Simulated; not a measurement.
The numbers below are computed, except where a source is named.
The americium ion Am66+, 29 electrons, occupied as [Ar] 3d10 4s1.

Code: a radial shooting solver on a logarithmic mesh with Libxc functionals. Model: Dirac Kohn-Sham, PBE, spin-unpolarised, spherical densities, point nucleus.

Energy parts (hartree):
part                       energy
total                 -26578.2002
kinetic                34033.1868
electron-nucleus      -64229.4712
Hartree                 3958.9084
exchange-correlation    -340.8242

Orbitals (lengths in bohr, moments of r in powers of bohr):
orbital	occ.	eigenvalue (hartree)	<r>	small-component weight
1s1/2	2	-4765.858	0.01298	1.38e-01
2s1/2	2	-1026.823	0.05358	3.28e-02
2p1/2	2	-997.1869	0.04320	3.29e-02
2p3/2	4	-830.8589	0.05378	2.75e-02
3s1/2	2	-369.3820	0.1373	1.18e-02
3p1/2	2	-356.4687	0.1286	1.17e-02
3p3/2	4	-315.9625	0.1461	1.02e-02
3d3/2	4	-296.7947	0.1254	9.98e-03
3d5/2	6	-288.5622	0.1305	9.61e-03
4s1/2	1	-184.8337	0.2702	5.52e-03
4p1/2	0	-179.1783	0.2644	5.44e-03
4p3/2	0	-164.6919	0.2888	4.95e-03
5s1/2	0	-110.8853	0.4477	3.23e-03

The highest occupied level is 4s1/2 at -5029.6 eV. Summed over all electrons, <r^2> = 0.4818 bohr^2, which gives a Langevin (diamagnetic) susceptibility term of -0.382 x 10^-6 cm^3/mol.

Timing: the run behind this needed 0.09 s of wall time on one thread (processor not recorded).
